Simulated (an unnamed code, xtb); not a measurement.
Ranking isomers of C2H10BOPSi

4 gas-phase structures of C2H10BOPSi, from a drawn sample of its isomers (lower ones may exist). Each was relaxed with GFN2-xTB; where two conformers were screened, the lower at r2SCAN-D4/def2-SVP is listed:

A. `BP[SiH2]OCC`, a singlet
B. `COB(C)P[SiH3]`, a singlet
C. `CCOBP[SiH3]`, a singlet
D. `CB(C)P[SiH2]O`, a singlet

Problem. Which do you expect lowest at r2SCAN-D4/def2-SVP, and how would the others follow?

Solution. Calculated order at r2SCAN-D4/def2-SVP: D (0.0), B (5.6), C (13.5), A (29.8) kcal/mol.

Energies above the lowest of each column, in kcal/mol; the last columns are at B3LYP-D3(BJ)/def2-SVP geometries and were run for some of them only (a dash: not run or not comparable):

```csv
structure,GFN2-xTB,HF/STO-3G,r2SCAN-D4/def2-SVP,B3LYP-D3(BJ)/def2-SVP,CCSD(T)/def2-SVP + ΔMP2/def2-TZVPP
D,3.7,27.0,0.0,0.0,0.0
B,5.9,0.0,5.6,5.0,12.9
C,0.0,5.3,13.5,11.9,19.9
A,0.5,43.4,29.8,–,–
```

CCSD(T)/def2-SVP + ΔMP2/def2-TZVPP puts D lowest of those it was run on; GFN2-xTB picks C, HF/STO-3G picks B. Flexible structures stand in one conformer each, not always the lowest. Frequencies (GFN2-xTB) were run for B, C, D alone. The ΔMP2 step shifts differences by up to 9.2 kcal/mol, which makes them less sure. ΔMP2 is the change of the MP2 energy from the smaller to the larger basis.

Over these structures GFN2-xTB departs from r2SCAN-D4/def2-SVP by 11.7 kcal/mol on average once a common shift is removed. The r2SCAN-D4/def2-SVP energy: about 2 s on a shared host (unnamed code).

Hardware for the timed runs behind this: 4 threads of Arm Neoverse V1. The machines were shared with other jobs. The unnamed code was a development build.
